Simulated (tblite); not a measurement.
C₄H₇FOSi (SMILES F[C@H]1C=C[SiH2]OC1), singlet, geometry from GFN2-xTB; GFN1-xTB in tblite 0.6.0.

Here is a job for tblite.
```
$ tblite run mol.xyz --method gfn1 --charge 0 --spin 0 --guess eeq --json tblite.json --no-restart

# file mol.xyz
14

F     -1.00354142     0.00100263     1.62950894
C     -1.37109201     0.14645723     0.29411066
C     -0.73841117     1.39040680    -0.25832650
C      0.57416672     1.45491467    -0.44343483
Si     1.53568041    -0.14497187    -0.18404797
O      0.43074764    -1.27250671    -0.59727436
C     -0.94305773    -1.13105788    -0.43766915
H     -2.46586536     0.21025816     0.29697588
H     -1.40591909     2.22048501    -0.45152477
H      1.01436734     2.36848077    -0.81282138
H      2.57119923    -0.36096550    -1.18321599
H      1.96797939    -0.27353041     1.20627748
H     -1.31210798    -1.99107561     0.13468197
H     -1.41292255    -1.13734113    -1.42916808
```

It wrote (shortened):

```
xTB calculator
 | screened Coulomb repulsion
 | Coulomb electrostatics
 |  * isotropic Klopman-Ohno-Mataga-Nishimoto electrostatics
 |  * onsite third-order electrostatics
 | DFT-D3(BJ) dispersion correction

halogen bonding energy    0.0000000000000E+00 Eh
repulsion energy          2.2034094709519E-01 Eh
dispersion energy        -5.7892613715620E-03 Eh
number of electrons       4.0000000000000E+01 e
integral cutoff           2.8146159136829E+01 bohr

------------------------------------------------------------
  cycle        total energy    energy error   density error
------------------------------------------------------------
      1     -23.91939948378  -2.4133951E+01   5.5298706E-01
      2     -23.97809241594  -5.8692932E-02   3.3022336E-01
      3     -23.97583796529   2.2544507E-03   7.0843395E-02
      4     -23.98047488858  -4.6369233E-03   1.3731571E-02
      5     -23.98088003795  -4.0514937E-04   2.3705719E-03
      6     -23.98088687575  -6.8378016E-06   5.6269665E-04
      7     -23.98088721117  -3.3542259E-07   1.5979689E-04
      8     -23.98088723277  -2.1594584E-08   3.2718848E-05
      9     -23.98088723503  -2.2642048E-09   8.5202863E-06
------------------------------------------------------------

electronic energy        -2.4195438920757E+01 Eh
total energy             -2.3980887235034E+01 Eh

Post processing:
 | Mayer-Wiberg bond orders

[Info] JSON dump of results written to 'tblite.json'
```
